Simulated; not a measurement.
Program: an electronic-structure code. Geometries: PBE0-D4/def2-TZVP. ΔE: electronic, gas phase. CBS: MP2 limit from def2 TZ/QZ plus the TZ coupled-cluster correction, frozen cores. Functionals use def2-TZVPP. Each species was taken in one conformer, which may not be the lowest.

Reaction (ligand exchange at a B–C bond): `BC(C)O[SiH3]` + `NCS` → `BNCS` + `CCO[SiH3]`

`BC(C)O[SiH3]`:

Cartesian coordinates in Å:
```
B -0.304 0.556 2.013
C 0.032 -0.029 0.611
C 1.469 0.245 0.170
O -0.899 0.372 -0.388
Si -1.154 -0.434 -1.795
H -1.279 1.218 2.201
H 0.430 0.292 2.921
H -0.054 -1.125 0.768
H 1.623 1.314 0.003
H 1.698 -0.274 -0.764
H 2.177 -0.092 0.929
H -2.429 0.076 -2.351
H -1.247 -1.900 -1.530
H -0.064 -0.218 -2.787
```

`NCS`:

```xyz
8

N     0.708    0.572    0.684
C    -0.445    0.214   -0.110
S     0.004   -0.451   -1.733
H     0.418    1.007    1.552
H     1.257   -0.246    0.915
H    -1.013    1.120   -0.329
H    -1.136   -0.499    0.354
H     0.208   -1.716   -1.334
```

`BNCS`:

Cartesian coordinates in Å:
```
B -0.253 -1.021 1.367
N -0.110 -0.611 0.050
C -0.230 0.734 -0.435
S 1.315 1.477 -1.047
H -0.517 -0.200 2.198
H -0.115 -2.179 1.628
H 0.134 -1.283 -0.662
H -0.547 1.371 0.390
H -0.976 0.811 -1.228
H 1.299 0.901 -2.260
```

`CCO[SiH3]`:

```xyz
12

C    -1.706   -0.199    0.870
C    -0.243   -0.360    0.545
O     0.078    0.436   -0.581
Si    1.594    0.499   -1.209
H    -2.322   -0.511    0.024
H    -1.972   -0.807    1.737
H    -1.935    0.845    1.094
H    -0.014   -1.414    0.333
H     0.373   -0.058    1.403
H     2.042   -0.851   -1.655
H     2.570    0.994   -0.198
H     1.536    1.426   -2.363
```

| level | ΔE (kJ/mol) |
| --- | --- |
| PBE-D4 | -172.3 |
| revPBE | -172.7 |
| BLYP | -178.8 |
| r2SCANh | -172.6 |

Problem. What does CCSD(T)/CBS give? (Estimate.)

Solution. Computed: -168.9 kJ/mol. The listed levels differ from it by -3.4, -3.8, -9.9, -3.7 kJ/mol.

Largest T1 diagnostic among the species: 0.013.

Leaving LDA and LC-ωPBE aside and taking each functional with its dispersion term where it has one, the values, not all of them listed here, spread over 9.0 kJ/mol, from B2PLYP to ωB97X-V. LDA lies −5.6 kJ/mol from PBE without D4. At CCSD(T), def2-SVP lies −20.4 kJ/mol from the extrapolated value and def2-TZVPP −3.0 kJ/mol. The D4 term adds +3.5 kJ/mol with B3LYP and +1.9 kJ/mol with PBE0; it sums over pairs of atoms, weighted by their polarisabilities, and B3LYP, whose exchange is more repulsive, gets the larger term.

B3LYP here is the variant with VWN-RPA as its local correlation; programs differ in this.

CCSD(T)/CBS has its own doubt, a few kJ/mol and more with outer-core shells, so smaller differences from it don't rank the levels.

Wall times of runs on species here (8 to 14 atoms): LC-wPBE/def2-TZVPP single point (4 runs), 1.6 to 3.6 s each; PBE-D4/def2-TZVPP single point (4 runs), 1.6 to 4 s each; CCSD(T)/def2-SVP single point (4 runs), 1.1 to 8 s each; wB97X-V/def2-TZVPP single point (4 runs), 5.5 to 10 s each; CCSD(T)/def2-TZVPP single point (4 runs), 24 s to 4.7 min each; PBE0-D4/def2-TZVP vibrational analysis (4 runs), 53 s to 4 min each. They ran on 2 to 4 threads of various Arm Neoverse and Intel Xeon processors (where recorded). Some hosts were shared with other jobs. The program was a development build.
